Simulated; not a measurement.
Basis-set series for CH$_{6}$BNS, SMILES `BNCS`. The species carries charge 0 and has multiplicity 1. The geometry is a stationary point of PBE0-D4/def2-TZVP. It is one conformer, not always the lowest.

| functional | basis | functions | energy (Eh) | HOMO (eV) | LUMO (eV) |
| --- | --- | --- | --- | --- | --- |
| PBE0-D4 | def2-TZVPP | 219 | -519.30550 | -7.18 | -0.17 |
| PBE0-D4 | def2-QZVPP | 421 | -519.32505 | -7.22 | -0.27 |
| ωB97M-V | def2-TZVPP | 219 | -519.50523 | -9.43 | 1.67 |
| ωB97M-V | def2-QZVPP | 421 | -519.52396 | -9.47 | 1.30 |

Give the rows for def2-SVP. (Estimate.)

Computed: 
```json
{"functional": "PBE0-D4", "basis": "def2-SVP", "functions": "90", "energy (Eh)": "-519.03129", "HOMO (eV)": "-7.05", "LUMO (eV)": "0.17"}
{"functional": "ωB97M-V", "basis": "def2-SVP", "functions": "90", "energy (Eh)": "-519.22448", "HOMO (eV)": "-9.28", "LUMO (eV)": "2.25"}
```

Positive LUMOs are unbound and depend on the basis.

Wall times of runs on this molecule (10 atoms): PBE0-D4/def2-SVP single point, 1.4 s; PBE0-D4/def2-TZVP vibrational analysis, 2.9 min. They ran on 2 threads of Intel Xeon Platinum 8375C. The hosts were shared, so the times are rough. The program was a development build.
